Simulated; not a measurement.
Computed with an electronic-structure code on PBE0-D4/def2-TZVP structures; ΔE is electronic, products minus reactants. CCSD(T)/CBS is the MP2 limit (def2-TZVPP, def2-QZVPP) plus CCSD(T) − MP2 in def2-TZVPP, frozen cores. DFT in def2-TZVPP. B3LYP here is the variant with VWN-RPA as its local correlation; programs differ in this. For Ge, Se outer-core shells are correlated without core-valence functions, which leaves a few kJ/mol of doubt a bond. Scalar relativity is left out up to krypton. One conformer a species, not always the lowest.

Reaction (ligand exchange at a Ge–C bond): `FC[CH](F)[GeH3]` + `[SiH3][SeH]` → `[SiH3][Se][GeH3]` + `FCCF`

`FC[CH](F)[GeH3]`:

Z-matrix (Å, degrees):
```
C
C 1 1.496
F 1 1.382 2 111.1
H 1 1.096 2 109.9 3 -119.4
H 1 1.094 2 110.6 3 119.8
Ge 2 1.989 1 112.4 3 170.2
F 2 1.390 1 109.9 3 -69.0
H 2 1.095 1 109.5 3 48.6
H 6 1.532 2 108.0 1 172.9
H 6 1.536 2 109.3 1 52.8
H 6 1.537 2 109.1 1 -67.3
```

`[SiH3][SeH]`:

Z-matrix (Å, degrees):
```
Si
Se 1 2.279
H 1 1.484 2 111.4
H 1 1.484 2 111.5 3 -122.1
H 1 1.483 2 104.9 3 119.0
H 2 1.469 1 93.0 3 60.4
```

`[SiH3][Se][GeH3]`:

```xyz
9

Si    0.498   -0.617    1.506
Se   -1.290    0.574    0.763
Ge   -0.566    0.651   -1.479
H     0.583   -1.932    0.818
H     0.294   -0.820    2.961
H     1.765    0.122    1.270
H    -0.427   -0.777   -2.029
H    -1.645    1.425   -2.244
H     0.787    1.374   -1.564
```

`FCCF`:

Cartesian coordinates in Å:
```
F -0.989 0.149 1.445
C 0.140 0.307 0.671
C -0.039 -0.335 -0.671
F -0.928 0.380 -1.443
H 0.332 1.378 0.561
H 0.982 -0.163 1.190
H 0.925 -0.363 -1.192
H -0.423 -1.353 -0.561
```

```tsv
level	ΔE (kJ/mol)	difference from CCSD(T)/CBS
B3LYP-D4	-93.5	-2.1
ωB97X-V	-90.1	1.3
ωB97M-V	-90.6	0.8
PBE	-89.0	2.4
r2SCAN	-91.7	-0.3
HF/def2-TZVPP	-105.2	-13.8
CCSD/def2-TZVPP	-91.1	0.3
MP2/def2-QZVPP	-96.7	-5.3
MP2/CBS(def2)	-97.3	-5.9
CCSD/CBS(def2)	-92.4	-1.0
CCSD(T)/CBS	-91.4	0
```

Largest T1 diagnostic among the species: 0.012.

In def2-TZVPP, CCSD(T) changes the Hartree–Fock value by +15.2 kJ/mol (the triples alone add +1.0 kJ/mol) and MP2 changes it by +9.3 kJ/mol. From PBE to PBE0 (25 % exact exchange), in def2-TZVPP and without D4, ΔE moves by −5.9 kJ/mol.

CCSD(T)/CBS has its own doubt, a few kJ/mol and more with outer-core shells, so smaller differences from it don't rank the levels.

Wall-clock times of runs on species here (6 to 11 atoms): PBE0-D4/def2-TZVPP single point (4 runs), 1.4 to 3.5 s each; B97M-V/def2-TZVPP single point (3 runs), 3.2 to 3.8 s each; wB97X-V/def2-TZVPP single point (4 runs), 2.6 to 9 s each; PBE0-D4/def2-TZVP relaxation (4 runs), 5.5 to 35 s each; MP2/def2-QZVPP single point (4 runs), 6 to 29 s each; CCSD(T)/def2-TZVPP single point (4 runs), 10 s to 5.4 min each. They ran on 2 to 4 threads of Arm Neoverse V2 or Intel Xeon Platinum 8581C (where recorded). Some hosts were shared, and the program was a development build.
